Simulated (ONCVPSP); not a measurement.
## Pseudopotentials across the periodic table

Generated with ld1.x 7.5 (TM, RRKJ, ultrasoft, PAW), atompaw 4.2 or ONCVPSP 4.0.1. The cutoff is in Ry: for ld1.x and atompaw files where the sum of valence levels is converged to 10 mRy in a Bessel basis, for ONCV files where the hardest occupied wave has 1 mHa per electron of residual kinetic energy. The error is the largest all-electron minus pseudo excitation energy over each file’s own test configurations (ionisations up to +4, promotions, holes and added fractions of an electron), all of which were solved. The labels leave out finer settings (local radius, basis sizes, second energies), which also bear on the numbers. Spin-polarised tests are not counted. The rows are a selection from randomly drawn settings: files with unsolved tests, undetermined cutoffs or missed reference levels are left out.

A true bound ghost makes a file unfit for plane-wave use even where its test errors are small: the radial tests pick states by their node count and pass the ghost by.

```csv
element,potential,cutoff (Ry),largest error (meV),bound ghosts
Ar,"ONCV, PBE, scalar-relativistic, rc 0.80/0.70/0.65 (spd), local smoothed, core correction yes, reference 2s2 2p6 3s2 3p4, qcut 13.5/17.8/15.7, projectors 2/2/2",294,-933,none
Sc,"ONCV, LDA (Perdew-Wang 92), scalar-relativistic, rc 2.05/1.20/1.60 (spd), local smoothed, core correction yes, reference 3s2 3p6 3d1 4s1, qcut 7/5.8/10.9, projectors 2/3/2",76,+30,none
Zn,"ONCV, PBE, scalar-relativistic, rc 2.15/0.80/0.80 (spd), local smoothed, core correction yes, reference 3p6 3d10 4s2, qcut 2.9/16.9/19.7, projectors 2/2/2",287,-64,s
Sb,"ONCV, LDA (Perdew-Wang 92), fully relativistic, rc 1.25/1.35/1.05 (spd), local smoothed, core correction yes, reference 4s2 4p6 4d10 5s2 5p3, qcut 11.7/10.4/9.8, projectors 2/2/2",93,+0.9,none
Cs,"ONCV, PBE, scalar-relativistic, rc 2.20/2.75/3.00 (spd), local smoothed, core correction yes, reference 5s2 5p6 6s1, qcut 4.4/4/3.3, projectors 3/2/3",15,-41,none
Re,"ONCV, LDA (Perdew-Wang 92), scalar-relativistic, rc 2.00/1.90/1.65 (spd), local smoothed, core correction yes, reference 5s2 5p6 5d5 6s0.5, qcut 4.7/8.4/5.2, projectors 2/2/2",32,-4.0,none
Fr,"ONCV, PBE, scalar-relativistic, rc 2.80/2.95/2.65 (spd), local smoothed, core correction yes, reference 6s2 6p6 7s1, qcut 3.3/4/3.4, projectors 2/2/2",9,-198,none
Np,"ONCV, PBE, fully relativistic, rc 2.40/3.30/2.55/1.70 (spdf), local smoothed, core correction no, reference 5f4 6s2 6p6 6d1 7s1.75 7p0.25, qcut 4.9/3.3/4/8.9, projectors 2/2/2/2",69,-88,none
```

(1) Fill in the row for Am: ONCV, PBE, scalar-relativistic, rc 2.45/2.35/2.60 (spd), local smoothed, core correction yes, reference 6s2 6p6 7s2, qcut 5.1/5.3/3.6, projectors 2/2/2.

## Answers

(1) cutoff 16 Ry, largest error -192 meV, bound ghosts: none.

Run times: 9 timed runs behind this needed 3 to 10 s of wall time each (median 4.7 s), on one thread (processor not recorded).
